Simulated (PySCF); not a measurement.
NICS in rings of unrelated molecules.

NICS = −σ at a ghost point: NICS(0) at the centroid of the ring atoms, NICS(1) 1 Å to either side along the normal of their mean plane, zz for the tensor component along that normal. Level: GIAO PBE0/pcSseg-1 (PySCF, non-relativistic, gas phase) on the GFN2-xTB geometries, one conformer each. Atom numbers follow the mapped SMILES.

Problem. Order these rings by mean NICS(1)zz, lowest (most negative) first (ppm).
A. ring C3–C4–Si5–C9 in `[N:1]#[C:2][C@H:3]1[CH2:4][Si@H:5]([C:6]([NH2:7])=[O:8])[CH2:9]1`
B. ring C3–C4–C5–C6–S10 in `[CH3:1][S:2][c:3]1[cH:4][cH:5][c:6]([C:7](=[O:8])[F:9])[s:10]1`
C. ring C3–C4–O5–C6 in `[OH:1][CH2:2][C:3]1=[CH:4][O:5][C:6]1=[S:7]`
D. ring C5–S6–C7–P8–C9 in `[CH3:1][O:2][C:3](=[O:4])[c:5]1[s:6][cH:7][p:8][c:9]1[CH3:10]`
E. ring C5–C6–C7–C8–C9–C10–C11 in `[F:1][C:2]([F:3])([F:4])[c:5]1[cH:6][cH:7][cH:8][cH:9][cH:10][cH+:11]1` (charge +1)
F. ring C1–C2–C3–O4–C5 in `[CH:1]1=[CH:2][CH2:3][O:4][CH2:5]1`
G. ring C2–Si3–O4–Si5–C6 in `[O:1]=[C:2]1[SiH2:3][O:4][SiH2:5][C@H:6]1[S:7](=[O:8])(=[O:9])[OH:10]`

Solution. E (-25.7), D (-23.5), B (-21.5), F (-5.5), G (-3.5), A (4.9), C (13.3).

```csv
SMILES,ring,NICS(0),NICS(1),NICS(1)zz,HOMA,rms pucker (Å),ring atoms with four or more neighbours
FC(F)(F)c1ccccc[cH+]1,7-membered carbocycle; formal bonds all aromatic,-6.2,-10.1,-25.7,1.00,0.00,0
COC(=O)c1scpc1C,5-membered ring with P and S; formal bonds all aromatic,-10.5,-11.0,-23.5,0.77,0.00,0
CSc1ccc(C(=O)F)s1,5-membered ring with S; formal bonds all aromatic,-11.1,-10.2,-21.5,0.87,0.00,0
C1=CCOC1,"5-membered ring with O; formal bonds 1 double, 4 single",-4.5,-2.5,-5.5,–,0.00,2
O=C1[SiH2]O[SiH2][C@H]1S(=O)(=O)O,5-membered ring with O and 2 Si; formal bonds all single,2.4,-0.4,-3.5,–,0.06,3
N#C[C@H]1C[Si@H](C(N)=O)C1,4-membered ring with Si; formal bonds all single,1.1,-0.6,4.9,–,0.08,4
OCC1=COC1=S,"4-membered ring with O; formal bonds 1 double, 3 single",7.6,2.2,13.3,-1.25,0.00,0
```

NICS(0) gives another order. The isotropic NICS(1) gives another order. Over the 4 rings with a HOMA value its correlation coefficient with NICS(1)zz is -1.00. HOMA uses Krygowski's 1993 parameters; it is left out where a ring has a four-coordinate atom, a triple bond, no multiple bond or a kind of bond without parameters. NICS(1) and NICS(1)zz are means over the two faces.

Time and hardware: 7 timed runs behind this (PBE0/pcSseg-1 NMR shielding; inputs of 11 to 17 atoms) needed 7.2 s to 1.7 min of wall time each (median 57 s), on one thread of various Arm Neoverse and Intel Xeon processors (where recorded). Some machines were shared with other jobs.
